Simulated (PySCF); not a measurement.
Isomers of C5H10N2OSi side by side.

PySCF, PBE0/def2-SVPD, density fitting, gas phase; each molecule at its own PBE0-D3(BJ)/def2-SVP geometry, one conformer. Singlet excitations by full TDDFT with frozen cores, triplets by Tamm–Dancoff TDDFT and ionisation energies by ΔSCF, from the lowest of the holes tried. 

Torsions of the conformers computed, which needn't be the lowest (atom-mapped SMILES):
- `[CH3:1][CH2:2][O:3][SiH2:4][n:5]1[cH:6][cH:7][n:8][cH:9]1`: C1–C2–O3–Si4 174°, C2–O3–Si4–N5 -56°, O3–Si4–N5–C6 -66°
- `[CH3:1][O:2][c:3]1[cH:4][cH:5][cH:6][n:7]1[SiH2:8][NH2:9]`: C1–O2–C3–C4 0°, C6–N7–Si8–N9 1°, H–N9–Si8–N7 74°, H–N9–Si8–N7 -77°
- `[CH3:1][NH:2][Si@@H:3]([NH2:4])[c:5]1[cH:6][cH:7][cH:8][o:9]1`: C1–N2–Si3–N4 104°, N2–Si3–C5–C6 26°, H–N4–Si3–N2 -83°, H–N4–Si3–N2 127°
- `[CH3:1][O:2][CH2:3][c:4]1[cH:5][n:6][cH:7][n:8]1[SiH3:9]`: C1–O2–C3–C4 73°, O2–C3–C4–C5 -138°
- `[CH2:1]=[N:2][Si@H:3]([CH3:4])[O:5][CH2:6][CH2:7][C:8]#[N:9]`: C1–N2–Si3–C4 -122°, N2–Si3–O5–C6 -23°, Si3–O5–C6–C7 -90°, O5–C6–C7–C8 67°

The conformers of `CO[C@]1(C#N)CCN[SiH2]1`, `C#C[Si]1(OC)NCCN1` and `N#C[Si@@H](O)N1CCCC1` aren't listed.

Reference: `CCO[SiH2]n1ccnc1`, with HOMO energy -6.80 eV, LUMO energy -0.02 eV, lowest singlet excitation 6.00 eV, lowest triplet excitation 4.26 eV, mean polarisability 99.3 au and vertical ionisation energy 8.79 eV.

Changes against it:

```tsv
molecule	Δ electronic energy (kcal/mol)	Δ HOMO energy (eV)	Δ LUMO energy (eV)	Δ lowest singlet excitation (eV)	Δ lowest triplet excitation (eV)	Δ mean polarisability (au)	Δ vertical ionisation energy (eV)
C#C[Si]1(OC)NCCN1	+19.5	+0.29	+0.01	-0.59	+0.51	-0.8	-0.48
N#C[Si@@H](O)N1CCCC1	-4.3	-0.09	-0.64	-0.88	+0.52	-3.8	-0.11
COCc1cncn1[SiH3]	+34.4	+0.12	+0.05	-0.20	-0.05	+2.0	-0.26
C=N[Si@H](C)OCCC#N	+24.7	-0.26	-0.94	-1.95	-0.84	-1.6	+0.24
```

Rows whose labels were lost:

| row | Δ electronic energy (kcal/mol) | Δ HOMO energy (eV) | Δ LUMO energy (eV) | Δ lowest singlet excitation (eV) | Δ lowest triplet excitation (eV) | Δ mean polarisability (au) | Δ vertical ionisation energy (eV) |
| --- | --- | --- | --- | --- | --- | --- | --- |
| P | +9.1 | +0.19 | -0.18 | -0.58 | -0.44 | +4.0 | -0.55 |
| Q | +47.5 | -0.26 | +0.04 | -0.27 | +1.18 | -1.2 | +0.14 |
| R | +12.9 | +1.34 | +0.22 | -1.25 | -0.20 | +4.1 | -1.51 |

Problem. Which row belongs to which of `CO[C@]1(C#N)CCN[SiH2]1`, `COc1cccn1[SiH2]N` and `CN[Si@@H](N)c1ccco1`?

Solution. P = `CN[Si@@H](N)c1ccco1`, Q = `CO[C@]1(C#N)CCN[SiH2]1` and R = `COc1cccn1[SiH2]N`. P and Q are told apart most clearly by the electronic energy (+9.1 against +47.5 kcal/mol); P and R are told apart most clearly by the HOMO energy (+0.19 against +1.34 eV); Q and R are told apart most clearly by the electronic energy (+47.5 against +12.9 kcal/mol).

Problem. Which row has the smallest HOMO–LUMO gap and which the largest, and does the HOMO or the LUMO shift more there?

Solution. Smallest, counted from the reference: R, -1.12 eV (HOMO +1.34, LUMO +0.22), the larger shift being that of the HOMO. Largest: Q, +0.30 eV (HOMO -0.26, LUMO +0.04), the larger shift being that of the HOMO.

Cost: 8 timed runs behind this (TDDFT PBE0/def2-SVPD; inputs of 19 atoms) took 3.9 to 13 min of wall time each (median 9.1 min), on one thread of various AMD EPYC, Arm Neoverse and Intel Xeon processors. The hosts were shared, so the times are rough.
